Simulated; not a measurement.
Compare A (`C[SiH2][SiH](F)F`) with its isomer B (`FC(F)[SiH2][SiH3]`).

Computed with an electronic-structure code on PBE0-D4/def2-TZVP structures; ΔE is electronic, products minus reactants. CBS: MP2 limit from def2 TZ/QZ plus the TZ coupled-cluster correction, frozen cores. Functionals use def2-TZVPP. B3LYP here is the variant with VWN-RPA as its local correlation; programs differ in this. One conformer a species, not always the lowest.

A:

Z-matrix (Å, degrees):
```
C
Si 1 1.873
H 1 1.092 2 110.6
H 1 1.092 2 110.6 3 119.9
H 1 1.092 2 110.7 3 -120.1
Si 2 2.343 1 110.8 3 -59.9
H 2 1.490 1 111.4 3 -179.7
H 2 1.490 1 111.4 3 59.8
F 6 1.597 2 109.4 1 58.1
F 6 1.597 2 109.4 1 -58.1
H 6 1.483 2 117.1 1 -180.0
```

B:

Z-matrix (Å, degrees):
```
C
F 1 1.367
Si 1 1.925 2 110.1
F 1 1.367 2 107.2 3 119.7
H 1 1.096 2 107.2 3 -125.4
Si 3 2.339 1 109.4 2 59.0
H 3 1.487 1 107.0 2 -179.4
H 3 1.487 1 107.0 2 -62.7
H 6 1.485 3 109.9 1 60.1
H 6 1.487 3 109.0 1 179.7
H 6 1.485 3 109.9 1 -60.8
```

Question: Which isomer does CCSD(T)/CBS put lower? Give the gap. (Estimate.)

Answer: Computed: A, by 448.2 kJ/mol.

Question: Give E(B) − E(A) in kJ/mol with CCSD(T)/def2-TZVPP, r2SCAN-D4, HF/def2-TZVPP, B3LYP-D4, CCSD/def2-TZVPP, PBE-D4, MP2/def2-TZVPP. (Estimate.)

Answer: Computed: CCSD(T)/def2-TZVPP 437.9, r2SCAN-D4 432.2, HF/def2-TZVPP 444.4, B3LYP-D4 429.7, CCSD/def2-TZVPP 441.3, PBE-D4 408.3, MP2/def2-TZVPP 460.1. None reverses the order clearly.

Largest T1 diagnostic: 0.013.

From PBE to PBE0 (25 % exact exchange), in def2-TZVPP and without D4, E(B) − E(A) moves by +13.6 kJ/mol.

Wall times of runs on species here (11 atoms): PBE-D4/def2-TZVPP single point (2 runs), 1.2 to 2.6 s each; B3LYP-D4/def2-TZVPP single point (2 runs), 1.9 to 4.7 s each; PBE0-D4/def2-TZVP relaxation (2 runs), 9.5 to 26 s each; CCSD(T)/def2-TZVPP single point (2 runs), 55 s to 2.9 min each. They ran on 4 threads of AMD EPYC 9R45 or Arm Neoverse V1. The hosts were shared, so the times are rough. The program was a development build.
